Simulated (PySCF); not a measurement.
Here is a job for PySCF.
```python
from pyscf import gto, scf, dft

mol = gto.Mole()
mol.atom = '''
    C     0.016669   -0.110918    0.826671
    C     0.004089   -0.699050   -0.533825
    C    -0.021629    0.582254   -0.592081
    H     0.937550   -0.073548    1.395990
    H    -0.884396   -0.108661    1.428017
    H    -0.047925    1.548496   -1.028600
'''
mol.basis = 'cc-pvdz'
mol.charge = 0
mol.spin = 1
mol.verbose = 4
mol.build()

mf = dft.UKS(mol)
mf.xc = 'b97m_v'
mf = mf.density_fit(auxbasis='def2-universal-jkfit')
mf.kernel()
```

Q: What does this run give for the nuclear repulsion energy, dipole moment, <S^2>, Mulliken (on the basis functions themselves) charges in atom order, total energy, HOMO energy?

A: 
```json
{
  "nuclear_repulsion_energy": "57.5085 Eh",
  "dipole_moment": "1.53 D",
  "<S^2>": "0.760",
  "Mulliken (on the basis functions themselves) charges in atom order": "C1 0.05, C2 -0.12, C3 -0.02, H4 0.04, H5 0.04, H6 0.02",
  "total_energy": "-115.949597 Ha",
  "HOMO energy": "-5.94 eV"
}
```

These values belong to the state on which the SCF converged, which isn't shown to be the lowest.
